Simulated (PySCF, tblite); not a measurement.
Isomers of C5H14Si2. Calculated harmonic vibrations of the isolated species, GFN2-xTB (tblite), most abundant isotopes, no scaling. Against measured fundamentals such values can be off by several per cent, at times by over 20. Modes of hydrogen on silicon can be 10 to 20 % off. One conformer each.

Electronic energies: PBE0/pcSseg-1 single points on the GFN2-xTB geometries (PySCF, gas phase).

| SMILES | electronic energy, lowest = 0 (kcal/mol) |
| --- | --- |
| C[SiH2][C@@H]1C[SiH2][C@@H]1C | 15.5 |
| C=C([SiH3])[Si](C)(C)C | 0.0 |
| C=C(C)[Si](C)(C)[SiH3] | 6.3 |
| CCC/C([SiH3])=C\[SiH3] | 28.2 |

How do GFN2-xTB zero-point energies change the relative energies?

```
                       SMILES  ZPE (kcal/mol)  of it from modes above 1550 cm⁻¹  electronic (kcal/mol)  with ZPE, lowest = 0 (kcal/mol)  lowest mode (cm⁻¹)  rings
       C=C([SiH3])[Si](C)(C)C           104.4                              59.8                    0.0                              0.0                 13i      0
       C=C(C)[Si](C)(C)[SiH3]           104.7                              59.7                    6.3                              6.7                  7i      0
C[SiH2][C@@H]1C[SiH2][C@@H]1C           105.9                              55.7                   15.5                             17.0                  64      1
       CCC/C([SiH3])=C\[SiH3]           102.5                              55.8                   28.2                             26.3                  50      0
```

The zero-point energies span 3.4 kcal/mol, from `CCC/C([SiH3])=C\[SiH3]` to `C[SiH2][C@@H]1C[SiH2][C@@H]1C`. Slightly imaginary modes are left out of the zero-point energy: `C=C([SiH3])[Si](C)(C)C` 12.7i cm⁻¹ and `C=C(C)[Si](C)(C)[SiH3]` 7.2i cm⁻¹. The order is unchanged.

And how do the electronic energies of GFN2-xTB itself compare?

`C=C([SiH3])[Si](C)(C)C` 21.1; `C=C(C)[Si](C)(C)[SiH3]` 19.1; `C[SiH2][C@@H]1C[SiH2][C@@H]1C` 4.6; `CCC/C([SiH3])=C\[SiH3]` 0.0 kcal/mol, lowest = 0. Against the energies above, taken from the same isomer `C=C([SiH3])[Si](C)(C)C`, the largest difference is 49.3 kcal/mol.

Wall time of the runs with 21 atoms in the input: PBE0/pcSseg-1 NMR shielding in PySCF (4 runs), 57 to 71 s each. They ran on one thread of Arm Neoverse N1. The times give a sense of scale. The hosts were shared, so the times are rough.
